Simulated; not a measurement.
A set of 12 reactions (ligand exchange), with CCSD(T)/CBS values in kJ/mol:

```tsv
reaction	ΔE
`C[SiH](S)Cl` + `C=N` → `C=N[SiH](C)Cl` + H₂S	8.7
`NC[SiH2]BF` + `C[Si](C)(C)O` → `C[Si](C)(C)OBF` + `NC[SiH3]`	-189.4
`OCSP` + `O[SiH2]O` → `O[SiH2]OP` + `OCS`	34.0
`OBS[SiH3]` + `S[CH2][GeH3]` → `[SiH3]S[CH2][GeH3]` + `OBS`	-5.2
`[CH3][Hf]([F])([F])[F]` + H–F → `[F][Hf]([F])([F])[F]` + CH₄	-212.0
`[SiH3]P[SiH3]` + `C=NC=N` → `C=N/C=N/[SiH3]` + `[SiH3]P`	-8.9
`B[Si](F)(Cl)O[SiH3]` + `NC(O)(F)F` → `OC(F)(F)N[SiH3]` + `B[Si](O)(F)Cl`	56.3
`F[CH2][Al]([SiH3])[SiH3]` + `CN[SiH3]` → `CN([SiH3])[SiH3]` + `F[CH2][AlH][SiH3]`	-44.9
`N=[C](S)[GeH3]` + `CO[SiH](O)F` → `CO[SiH](F)[O][GeH3]` + `N=CS`	-54.2
`[SiH3][O][Sc]([Cl])[Cl]` + `C=N[SiH2]N` → `C=N[SiH2]N[SiH3]` + `[OH][Sc]([Cl])[Cl]`	55.1
`C#[C][Al]([F])[Cl]` + HCl → `[F][Al]([Cl])[Cl]` + `C#C`	-92.7
`BC[SiH2]Cl` + `O[SiH2]F` → `F[SiH2]O[SiH2]Cl` + `BC`	-99.9
```

Program: an electronic-structure code. Geometries: PBE0-D4/def2-TZVP. ΔE: electronic, gas phase. CBS: MP2 limit from def2 TZ/QZ plus the TZ coupled-cluster correction, frozen cores. This one scheme is used for every species. DFT in def2-TZVPP. B3LYP here is the variant with VWN-RPA as its local correlation; programs differ in this. Elements past krypton have def2 core potentials. For Ge, Hf, Sc outer-core shells are correlated without core-valence functions, which leaves a few kJ/mol of doubt a bond. Scalar relativity is left out up to krypton. Each species was taken in one conformer, which may not be the lowest.

(1) Give the mean, mean absolute and largest difference (level minus CCSD(T)/CBS, kJ/mol) for: PBE-D4, r2SCAN-D4, ωB97X-V, ωB97M-V, PBE, B3LYP, MP2/def2-TZVPP, SCS-MP2/def2-TZVPP, CCSD/def2-TZVPP, HF/def2-QZVPP, MP2/def2-QZVPP, SCS-MP2/def2-QZVPP, HF/CBS(def2), CCSD/CBS(def2). (Estimate.)

The largest T1 diagnostic in the set is 0.016, for `[F][Hf]([F])([F])[F]` (customary mark 0.02).

CCSD(T)/CBS is a level of theory with its own doubt, and the functionals carry their triple-zeta basis error, so these figures describe this set and don't rank the functionals.

Results:

(1) The calculation gave: 
| level | mean | mean absolute | largest |
| --- | --- | --- | --- |
| PBE-D4 | 5.6 | 9.3 | 21.8 |
| r2SCAN-D4 | -0.4 | 3.4 | -15.0 |
| ωB97X-V | -3.2 | 3.6 | -14.0 |
| ωB97M-V | -3.3 | 3.6 | -8.9 |
| PBE | 6.0 | 9.6 | 26.3 |
| B3LYP | -2.7 | 4.9 | -16.4 |
| MP2/def2-TZVPP | -2.3 | 3.1 | -9.5 |
| SCS-MP2/def2-TZVPP | -4.4 | 5.4 | -10.2 |
| CCSD/def2-TZVPP | -2.3 | 3.2 | -8.4 |
| HF/def2-QZVPP | -12.3 | 16.9 | -31.0 |
| MP2/def2-QZVPP | -2.1 | 2.7 | -10.5 |
| SCS-MP2/def2-QZVPP | -4.2 | 5.0 | -11.0 |
| HF/CBS(def2) | -12.4 | 17.0 | -31.2 |
| CCSD/CBS(def2) | -1.6 | 2.1 | -4.8 |

Wall times of runs on species here (2 to 17 atoms): PBE-D4/def2-TZVPP single point (48 runs), 0.2 to 8 s each on 2 to 4 threads, plus one NVIDIA H100 GPU for 2 of the runs; wB97X-V/def2-TZVPP single point (48 runs), 0.4 to 19 s each on 2 to 4 threads, plus one NVIDIA H100 GPU for 2 of the runs; MP2/def2-QZVPP single point (38 runs), 3.2 to 42 s each on 2 to 4 threads, plus one NVIDIA H100 GPU for 3 of the runs; PBE0-D4/def2-TZVP vibrational analysis (39 runs), 1.2 s to 4.5 min each on 2 to 4 threads, plus one NVIDIA H100 GPU for 2 of the runs. They ran on various AMD EPYC, Arm Neoverse and Intel Xeon processors (where recorded). Some hosts and some GPUs were shared with other jobs. The program was a development build.
